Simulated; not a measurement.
Values are calculated unless marked as measured or tabulated.
Exchange energies: the exact (Fock) value of the Kohn-Sham orbitals and density-functional approximations, as 100 (|E| - |E exact|)/|E exact|, negative where the magnitude is too small. Species: Bh [Rn] 5f14 6d5 7s2; Ru3+ [Kr] 4d5. Level of theory: non-relativistic Kohn-Sham, exchange-only PBE, spin-polarised, spherical densities, point nucleus (a radial shooting solver on a logarithmic mesh with Libxc functionals). Every spin shell is full or empty, so the densities are truly spherical. Functionals are evaluated on that one density, not self-consistently.

functional             Bh      Ru3+
exact (hartree)  -552.998  -128.305
LDA                 -3.33     -5.17
B88                 +0.05     0.00
PBE                 -0.33     -0.47
PBEsol              -1.60     -2.41
revPBE              -0.27     -0.30
RPBE                -0.24     -0.24
OPTX                +2.23     +1.07
WC                  -0.55     -0.95
B86b                -0.03     -0.02
EV93                -0.58     -0.22
APBE                +0.18     +0.31
r2SCAN              -0.25     -0.09
MS2                 -0.69     -0.55
Tao-Mo              -0.83     -0.79
MVS                 +0.02     +0.04

Timing: of two timed runs behind this, the shorter took 0.17 s of wall time and the longer 0.35 s, on one thread (processor not recorded).
